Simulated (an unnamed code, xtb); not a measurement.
Ranking isomers of C3H10AlNO

4 gas-phase structures of C3H10AlNO, from a drawn sample of its isomers (lower ones may exist). Each was relaxed with GFN2-xTB; where two conformers were screened, the lower at r2SCAN-D4/def2-SVP is listed:

A. `CO[CH2][Al]([CH3])[NH2]`, a singlet
B. a singlet given by its coordinates
C. a singlet given by its coordinates
D. `C[O][Al]([CH3])[CH2]N`, a singlet

B (Å):

```yaml
atoms:
  - { symbol: C, position_ang: [2.9648, 0.6774, -1.3767] }
  - { symbol: C, position_ang: [0.1247, -2.1738, 0.4420] }
  - { symbol: C, position_ang: [0.1427, 1.0162, 1.8723] }
  - { symbol: Al, position_ang: [0.8359, -0.3171, 0.5563] }
  - { symbol: N, position_ang: [1.1024, 0.0590, 2.5687] }
  - { symbol: O, position_ang: [1.9859, 0.2045, -0.5071] }
  - { symbol: H, position_ang: [3.5986, 1.4142, -0.8755] }
  - { symbol: H, position_ang: [3.5935, -0.1484, -1.7220] }
  - { symbol: H, position_ang: [2.4988, 1.1498, -2.2460] }
  - { symbol: H, position_ang: [0.8542, -2.9248, 0.7551] }
  - { symbol: H, position_ang: [-0.1446, -2.4204, -0.5872] }
  - { symbol: H, position_ang: [-0.7663, -2.3200, 1.0546] }
  - { symbol: H, position_ang: [0.6515, 1.9823, 1.7988] }
  - { symbol: H, position_ang: [-0.7556, 1.1726, 2.4749] }
  - { symbol: H, position_ang: [0.5453, -0.6668, 3.0095] }
  - { symbol: H, position_ang: [1.6374, 0.5052, 3.3126] }
```

Close contacts (Å): C1–O6 1.39, C2–Al4 1.99, C3–Al4 2.00, C3–N5 1.52, Al4–N5 2.06, Al4–O6 1.65, C1–H7 1.09, C1–H8 1.09, C1–H9 1.09, C2–H10 1.09, C2–H11 1.09, C2–H12 1.09, C3–H13 1.09, C3–H14 1.09, N5–H15 1.02, N5–H16 1.02.

C (Å):

```json
{"atom": "C", "x (Å)": "-0.7620", "y (Å)": "1.2109", "z (Å)": "-2.4414"}
{"atom": "C", "x (Å)": "-0.2035", "y (Å)": "1.7070", "z (Å)": "-0.1042"}
{"atom": "C", "x (Å)": "2.7490", "y (Å)": "-0.0543", "z (Å)": "-0.1212"}
{"atom": "Al", "x (Å)": "0.7790", "y (Å)": "-0.0227", "z (Å)": "0.1635"}
{"atom": "N", "x (Å)": "-0.1584", "y (Å)": "-1.4110", "z (Å)": "0.7746"}
{"atom": "O", "x (Å)": "-0.1415", "y (Å)": "0.7870", "z (Å)": "-1.2569"}
{"atom": "H", "x (Å)": "-0.3162", "y (Å)": "2.1466", "z (Å)": "-2.7960"}
{"atom": "H", "x (Å)": "-0.6210", "y (Å)": "0.4366", "z (Å)": "-3.1947"}
{"atom": "H", "x (Å)": "-1.8340", "y (Å)": "1.3677", "z (Å)": "-2.2802"}
{"atom": "H", "x (Å)": "0.2316", "y (Å)": "2.6677", "z (Å)": "-0.4016"}
{"atom": "H", "x (Å)": "-1.2565", "y (Å)": "1.8835", "z (Å)": "0.1429"}
{"atom": "H", "x (Å)": "3.1762", "y (Å)": "0.9435", "z (Å)": "-0.2499"}
{"atom": "H", "x (Å)": "3.2413", "y (Å)": "-0.5045", "z (Å)": "0.7431"}
{"atom": "H", "x (Å)": "3.0556", "y (Å)": "-0.6432", "z (Å)": "-0.9893"}
{"atom": "H", "x (Å)": "-1.1551", "y (Å)": "-1.5612", "z (Å)": "0.6946"}
{"atom": "H", "x (Å)": "0.2265", "y (Å)": "-2.1636", "z (Å)": "1.3262"}
```

Close contacts (Å): C1–O6 1.40, C2–Al4 2.01, C2–O6 1.48, C3–Al4 1.99, Al4–N5 1.78, Al4–O6 1.88, C1–H7 1.10, C1–H8 1.09, C1–H9 1.10, C2–H10 1.10, C2–H11 1.10, C3–H12 1.09, C3–H13 1.09, C3–H14 1.09, N5–H15 1.01, N5–H16 1.01.

Which do you expect lowest at r2SCAN-D4/def2-SVP, and how would the others follow?

Calculated order at r2SCAN-D4/def2-SVP: B (0.0), D (8.4), C (15.3), A (17.2) kcal/mol.

Energies above the lowest of each column, in kcal/mol; the last columns are at B3LYP/def2-SVP geometries:

```
structure  GFN2-xTB  HF/STO-3G  r2SCAN-D4/def2-SVP  B3LYP/def2-SVP  CCSD(T)/def2-SVP + ΔMP2/def2-TZVPP
        B       0.0       10.7                 0.0             0.0                                 0.0
        D       3.7       15.1                 8.4             7.9                                 8.8
        C      14.2        0.0                15.3            15.7                                14.5
        A      22.5        6.4                17.2            17.2                                17.0
```

CCSD(T)/def2-SVP + ΔMP2/def2-TZVPP puts B lowest; HF/STO-3G picks C. Flexible structures stand in one conformer each, not always the lowest. D keeps a small imaginary mode. ΔMP2 is the change of the MP2 energy from the smaller to the larger basis.

Over these structures GFN2-xTB departs from r2SCAN-D4/def2-SVP by 2.8 kcal/mol on average once a common shift is removed. The r2SCAN-D4/def2-SVP energy: about 2.2 s on a shared host (unnamed code).

Hardware for the timed runs behind this: 2 threads of Intel Xeon Platinum 8375C (Ice Lake). The machines were shared with other jobs. The unnamed code was a development build.
